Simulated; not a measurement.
Results of a calculation; reference values are marked as such.
Question: Neutral hassium, 108 electrons, occupied as [Rn] 5f14 6d6 7s2. Code: a radial shooting solver on a logarithmic mesh with Libxc functionals. Model: Dirac Kohn-Sham, PBE, spin-unpolarised, spherical densities, finite nucleus; open shells fill j = l - 1/2 first; Fermi nuclear charge, rms radius 5.97 fm (estimated from 0.836 A^(1/3) + 0.57 fm). Some entries of the table are withheld. Estimate them.

| orbital | occ. | eigenvalue (Ry) | r(max) (bohr) |
|---|---|---|---|
| 1s1/2 | 2 | -12749.97 | 0.005810 |
| 2s1/2 | 2 | -2544.616 | 0.03715 |
| 2p1/2 | 2 | -2474.881 | 0.02481 |
| 2p3/2 | 4 | -1825.746 | 0.03611 |
| 3s1/2 | 2 | -674.1501 | 0.1064 |
| 3p1/2 | 2 | -640.4339 | 0.09709 |
| 3p3/2 | 4 | -484.8236 | 0.1191 |
| 3d3/2 | 4 | -431.9163 | 0.09031 |
| 3d5/2 | 6 | -404.1136 | 0.09579 |
| 4s1/2 | 2 | -187.9933 | 0.2356 |
| 4p1/2 | 2 | -171.7166 | 0.2300 |
| 4p3/2 | 4 | -128.0540 | 0.2706 |
| 4d3/2 | 4 | -102.6184 | 0.2566 |
| 4d5/2 | 6 | -95.29695 | 0.2673 |
| 4f5/2 | 6 | -61.83994 | 0.2199 |
| 4f7/2 | 8 | -59.72037 | 0.2244 |
| 5s1/2 | 2 | -46.48892 | 0.4722 |
| 5p1/2 | 2 | -39.38701 | 0.4779 |
| 5p3/2 | 4 | -27.29267 | 0.5557 |
| 5d3/2 | 4 | -16.93045 | (1) |
| 5d5/2 | 6 | -15.18473 | (2) |
| 6s1/2 | 2 | -7.57579 | 0.9563 |
| 6p1/2 | 2 | (3) | 1.014 |
| 5f5/2 | 6 | -3.24319 | 0.6645 |
| 6p3/2 | 4 | (4) | 1.218 |
| 5f7/2 | 8 | -2.91354 | 0.6781 |
| 7s1/2 | 2 | -0.55362 | 2.368 |
| 6d3/2 | 4 | -0.44328 | 1.546 |
| 6d5/2 | 2 | -0.30573 | 1.655 |

Answer: 
(1) 5d3/2 r(max) (bohr): 0.5785
(2) 5d5/2 r(max) (bohr): 0.6013
(3) 6p1/2 eigenvalue (Ry): -5.19077
(4) 6p3/2 eigenvalue (Ry): -2.96115

Run time: the calculation behind this took 0.21 s on one thread (processor not recorded).
